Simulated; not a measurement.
## Molecular dynamics of Si16P

Input file:

```yaml
accuracy: low
crystal:
  lattice:
    - [0.0, 5.43, 5.43]
    - [5.43, 0.0, 5.43]
    - [5.43, 5.43, 0.0]
  atoms:
    - { symbol: Si, position: [0.00183619, 0.00106727, 0.00166124] }
    - { symbol: Si, position: [0.12579772, 0.1243695, 0.12551594] }
    - { symbol: Si, position: [0.0017581, 0.00081366, 0.49665388] }
    - { symbol: Si, position: [0.12918768, 0.12850271, 0.6215358] }
    - { symbol: Si, position: [0.00182438, 0.49550612, 0.00164926] }
    - { symbol: Si, position: [0.12928477, 0.6208248, 0.12909355] }
    - { symbol: Si, position: [-0.00196931, 0.50050247, 0.50099335] }
    - { symbol: Si, position: [0.12916406, 0.62082466, 0.62155577] }
    - { symbol: Si, position: [0.4968748, 0.00079468, 0.00157746] }
    - { symbol: Si, position: [0.62169817, 0.12854436, 0.12904055] }
    - { symbol: Si, position: [0.50121711, -0.00259734, 0.50103798] }
    - { symbol: Si, position: [0.62180614, 0.12830862, 0.621598] }
    - { symbol: Si, position: [0.50117909, 0.50050635, -0.00216147] }
    - { symbol: Si, position: [0.62171804, 0.62076932, 0.12901608] }
    - { symbol: Si, position: [0.50121544, 0.50036759, 0.50103479] }
    - { symbol: Si, position: [0.62538732, 0.62471989, 0.62519796] }
    - { symbol: P, position: [0.87589818, 0.87420105, 0.87588387] }
magnetization:
  spin_polarized: true
basis:
  ecutwfc: 420.0
kpoints:
  mp_grid: { grid: [2, 2, 2] }
hamiltonian:
  xc: pbe
  pseudopotentials: { kind: paw, paw: { folder: soft_1 } }
scf:
  occupations: { method: fermi_dirac, width: 0.05 }
  lower_state_search: "off"
md:
  timestep: 3.0
  n_steps: 140
  ensemble: nve
  temperature: 1800.0
  initial_velocities: maxwell_boltzmann
  seed: 922237
```

Run as:

```bash
$ dft run input.yaml --threads 1 --pin off --max-ram 3072MiB --backend cpu --events-out ev --progress --plain --runs-dir out
```

It starts from a relaxed structure.

Output, in part (step lines):

```
md step     0: t =     0.00 fs  T =  1800.0 K  F+E_penalty+E_count = -10924.40591541 eV  E_kin = 3.722688 eV  conserved = -10920.68322744 eV  (11 SCF iters)
md step     1: t =     3.00 fs  T =  1746.7 K  F+E_penalty+E_count = -10924.29475683 eV  E_kin = 3.612397 eV  conserved = -10920.68235990 eV  (7 SCF iters)
md step     2: t =     6.00 fs  T =  1598.0 K  F+E_penalty+E_count = -10923.98245885 eV  E_kin = 3.304831 eV  conserved = -10920.67762811 eV  (7 SCF iters)
md step     3: t =     9.00 fs  T =  1388.2 K  F+E_penalty+E_count = -10923.54173704 eV  E_kin = 2.871083 eV  conserved = -10920.67065444 eV  (6 SCF iters)
md step     4: t =    12.00 fs  T =  1166.7 K  F+E_penalty+E_count = -10923.07730605 eV  E_kin = 2.412914 eV  conserved = -10920.66439244 eV  (6 SCF iters)
md step     5: t =    15.00 fs  T =   980.1 K  F+E_penalty+E_count = -10922.68699393 eV  E_kin = 2.026934 eV  conserved = -10920.66005947 eV  (6 SCF iters)
md step     6: t =    18.00 fs  T =   860.9 K  F+E_penalty+E_count = -10922.43886156 eV  E_kin = 1.780487 eV  conserved = -10920.65837452 eV  (6 SCF iters)
md step     7: t =    21.00 fs  T =   821.8 K  F+E_penalty+E_count = -10922.35902229 eV  E_kin = 1.699558 eV  conserved = -10920.65946414 eV  (6 SCF iters)
[... lines left out ...]
md step   140: t =   420.00 fs  T =   853.8 K  F+E_penalty+E_count = -10922.43203370 eV  E_kin = 1.765714 eV  conserved = -10920.66631934 eV  (7 SCF iters)
```

The steps, from the saved trajectory:

| time (fs) | T (K) | potential energy less start (eV) | conserved less start (meV/atom) |
| --- | --- | --- | --- |
| 0 | 1800 | 0.000 | 0.00 |
| 12 | 1167 | 1.329 | 1.11 |
| 24 | 855 | 1.976 | 1.22 |
| 36 | 1207 | 1.236 | 0.55 |
| 48 | 1077 | 1.506 | 0.68 |
| 60 | 669 | 2.358 | 1.12 |
| 72 | 651 | 2.391 | 0.83 |
| 84 | 692 | 2.307 | 0.93 |
| 96 | 839 | 2.003 | 0.89 |
| 108 | 997 | 1.672 | 0.70 |
| 120 | 865 | 1.949 | 0.96 |
| 132 | 872 | 1.934 | 0.93 |
| 144 | 1026 | 1.613 | 0.77 |
| 156 | 1073 | 1.516 | 0.75 |
| 168 | 1006 | 1.655 | 0.70 |
| 180 | 877 | 1.923 | 0.83 |
| 192 | 849 | 1.982 | 0.90 |
| 204 | 916 | 1.841 | 0.69 |
| 216 | 841 | 1.999 | 0.93 |
| 228 | 869 | 1.940 | 0.84 |
| 240 | 954 | 1.764 | 0.82 |
| 252 | 968 | 1.733 | 0.71 |
| 264 | 864 | 1.953 | 0.94 |
| 276 | 968 | 1.734 | 0.83 |
| 288 | 1155 | 1.343 | 0.55 |
| 300 | 1122 | 1.414 | 0.74 |
| 312 | 1059 | 1.544 | 0.72 |
| 324 | 955 | 1.759 | 0.63 |
| 336 | 874 | 1.930 | 0.86 |
| 348 | 957 | 1.752 | 0.50 |
| 360 | 825 | 2.030 | 0.80 |
| 372 | 779 | 2.126 | 0.85 |
| 384 | 834 | 2.010 | 0.65 |
| 396 | 905 | 1.869 | 1.04 |
| 408 | 1184 | 1.279 | 0.28 |
| 420 | 854 | 1.974 | 0.99 |

The run went to its last step. The conserved energy stayed within 1.5 meV per atom of its start (net change 0.99 meV per atom), so the integration is sound. Over the second half the temperature averaged 0.53 of the 1800 K drawn at the start: a run that starts near a minimum puts about half its kinetic energy into the potential. A run of 0.42 ps of so small a system gives no equilibrium averages. Limits of this set-up: coarse k mesh, a small cell, in which the defect meets its images, low accuracy level.

Mean squared displacements from the first frame to the last, about the centre of mass: Si 0.24 Å², P 2.74 Å².

Last frame:

```xyz
17
Lattice="0.0000 5.4300 5.4300 5.4300 0.0000 5.4300 5.4300 5.4300 0.0000" Properties=species:S:1:pos:R:3
Si -0.053 -0.291 0.210
Si 1.627 1.338 1.025
Si 3.213 2.179 -0.329
Si 3.944 3.742 1.406
Si 3.129 0.126 2.530
Si 4.328 1.340 4.286
Si 5.471 2.804 2.970
Si 6.212 4.768 3.803
Si 0.442 2.873 2.348
Si 1.202 3.920 4.143
Si 2.718 5.267 2.786
Si 4.706 6.539 3.524
Si 2.726 2.817 5.502
Si 4.066 3.981 6.855
Si 5.207 5.665 5.622
Si 6.952 6.888 6.851
P 8.055 9.888 10.210
```

Run time: 15 min on 1 thread of Arm Neoverse V2, with other jobs on the host, peak memory 0.62 GiB.
